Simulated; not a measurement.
Start from `N=[CH][Ga]([F])[SiH3]` and change one atom or group to get `[CH3][Ga]([F])[SiH3]`.

PBE0-D4/def2-TZVP geometries, multiplicity 1. Each molecule was computed in one conformer, which needn't be the lowest.

Scalar relativity is left out up to krypton.

```tsv
property	`N=[CH][Ga]([F])[SiH3]`
HOMO energy (PBE0/def2-TZVPP) / eV	-7.07
LUMO energy (PBE0/def2-TZVPP) / eV	-2.39
HOMO energy (B3LYP/def2-TZVPP) / eV	-6.87
HOMO–LUMO gap (PBE0/def2-TZVPP) / eV	4.67
HOMO–LUMO gap (ωB97M-V/def2-TZVPP) / eV	8.70
size of the dipole moment (B3LYP/def2-TZVPP) / D	1.99
```

**Question.** Give the same properties after the change, and the shifts. (An estimate is asked.)

**Answer.** The program gave:
```json
{"property": "HOMO energy (PBE0/def2-TZVPP) / eV", "`[CH3][Ga]([F])[SiH3]`": "-7.69", "shift": "-0.62"}
{"property": "LUMO energy (PBE0/def2-TZVPP) / eV", "`[CH3][Ga]([F])[SiH3]`": "-1.53", "shift": "0.86"}
{"property": "HOMO energy (B3LYP/def2-TZVPP) / eV", "`[CH3][Ga]([F])[SiH3]`": "-7.47", "shift": "-0.60"}
{"property": "HOMO–LUMO gap (PBE0/def2-TZVPP) / eV", "`[CH3][Ga]([F])[SiH3]`": "6.16", "shift": "1.49"}
{"property": "HOMO–LUMO gap (ωB97M-V/def2-TZVPP) / eV", "`[CH3][Ga]([F])[SiH3]`": "9.93", "shift": "1.23"}
{"property": "size of the dipole moment (B3LYP/def2-TZVPP) / D", "`[CH3][Ga]([F])[SiH3]`": "2.48", "shift": "0.49"}
```

With PBE0 the HOMO falls by 0.62 eV and the LUMO rises by 0.86 eV, so the gap widens by about 1.48 eV. PBE moves the HOMO by -0.74 eV and ωB97M-V by -0.50 eV. Dipoles are sizes alone; their direction can turn.

B3LYP here is the variant with VWN-RPA as its local correlation; programs differ in this.

Positive LUMOs are unbound, so they and the gaps depend on the basis.

Wall times of runs on species here (10 atoms): PBE0-D4/def2-TZVPP single point (2 runs), 3.2 to 3.4 s each; B97M-V/def2-TZVPP single point, 9.5 s; wB97M-V/def2-TZVPP single point (2 runs), 12 s each; PBE0-D4/def2-TZVP relaxation (2 runs), 19 to 44 s each; PBE0-D4/def2-TZVP vibrational analysis, 2.2 min. They ran on 4 threads of Arm Neoverse V2 (where recorded). Some hosts were shared with other jobs. The program was a development build.
